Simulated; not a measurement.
Calculated with an electronic-structure code (gas phase, PBE0-D4/def2-TZVP geometries, no zero-point term in ΔE). CCSD(T)/CBS is the MP2 limit (def2-TZVPP, def2-QZVPP) plus CCSD(T) − MP2 in def2-TZVPP, frozen cores. DFT in def2-TZVPP. HSE06 is defined as in plane-wave codes. For Br outer-core shells are correlated without core-valence functions, which leaves a few kJ/mol of doubt a bond. Scalar relativity is left out up to krypton. Each species was taken in one conformer, which may not be the lowest. Close contacts that the SMILES don't draw, and that count in the energies: Br···B 2.50 Å in `B[SiH](Cl)Br`.

Reaction (cleavage of the B–Si bond): `B[SiH](Cl)Br` + `OB1CO1` → `BOB1CO1` + `Cl[SiH2]Br`

CCSD(T)/CBS gives -1.44 eV.

(1) Another level gave -1.33 eV. Which?
A. ωB97M-V/def2-TZVPP
B. HSE06/def2-TZVPP
C. r2SCANh/def2-TZVPP
D. PBE-D4/def2-TZVPP

(2) What do rigid-rotor, harmonic-oscillator terms from PBE0-D4/def2-TZVP frequencies (298.15 K, 1 bar) make of the CCSD(T)/CBS value? (An estimate is asked.)

Largest T1 diagnostic among the species: 0.015.

Results:

(1) C. r2SCANh -1.33, HSE06 -1.26, ωB97M-V -1.42, PBE-D4 -1.12 eV.

(2) The calculation gave: ΔZPE = -0.04 eV, ΔH = -1.47 eV, ΔS = 14 J/(mol·K), ΔG = -1.52 eV. Modes under 50 cm⁻¹ make the entropy rough.

In def2-TZVPP, CCSD(T) changes the Hartree–Fock value by +0.49 eV (the triples alone add +0.07 eV) and MP2 changes it by +0.47 eV. From PBE to PBE0 (25 % exact exchange), in def2-TZVPP and without D4, ΔE moves by −0.12 eV.

CCSD(T)/CBS has its own doubt, a few kJ/mol and more with outer-core shells, so smaller differences from it don't rank the levels.

Wall-clock times of runs on species here (5 to 9 atoms): PBE-D4/def2-TZVPP single point (4 runs), 1.8 to 3.1 s each; B97M-V/def2-TZVPP single point (4 runs), 4.9 to 14 s each; PBE0-D4/def2-TZVP relaxation (4 runs), 13 s to 3.1 min each; PBE0-D4/def2-TZVP vibrational analysis (4 runs), 38 s to 2.4 min each. They ran on 2 threads of various Arm Neoverse and Intel Xeon processors (where recorded). Some hosts were shared, and the program was a development build.
